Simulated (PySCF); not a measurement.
**Ionisation energy of Fm⁺ by level of theory**

Fm⁺ [Rn] 5f12 7s1 (high-spin determinant) → Fm²⁺ [Rn] 5f12 (high-spin determinant), as a difference of total energies. Calculation: PySCF 2.14, in cc-pVDZ-X2C (9s8p6d4f1g, 100 functions); the spin-free X2C one-electron Hamiltonian (Gaussian nucleus). Correlated levels: valence: [Xe] 4f14 5d10 frozen; valence and next inner shell: [Kr] 4d10 4f14 frozen. The calculations carry no spin-orbit coupling.

```json
{"method": "UHF", "ionisation energy (eV)": "11.515"}
{"method": "LDA", "ionisation energy (eV)": "13.005"}
{"method": "PBE", "ionisation energy (eV)": "12.749"}
{"method": "PBE0", "ionisation energy (eV)": "12.502"}
{"method": "r2SCAN", "ionisation energy (eV)": "12.470"}
{"method": "MP2 (valence)", "ionisation energy (eV)": "12.487"}
{"method": "SCS-MP2 (valence)", "ionisation energy (eV)": "12.280"}
{"method": "MP2 (valence and next inner shell)", "ionisation energy (eV)": "12.542"}
{"method": "SCS-MP2 (valence and next inner shell)", "ionisation energy (eV)": "12.331"}
```

Problem. How much does correlation contribute at MP2 (valence and next inner shell)?

Solution. 12.542 − (11.515) = 1.027 eV, measured against UHF.

Errors of the correlated levels include the incompleteness of this basis and the frozen core.

One determinant can mix LS terms or lose the atom's symmetry, so its energy needn't be that of a pure term.

For comparison: 12.4 ± 0.4 eV (semi-empirical (NIST evaluation); NIST Atomic Spectra Database, ionization energies).
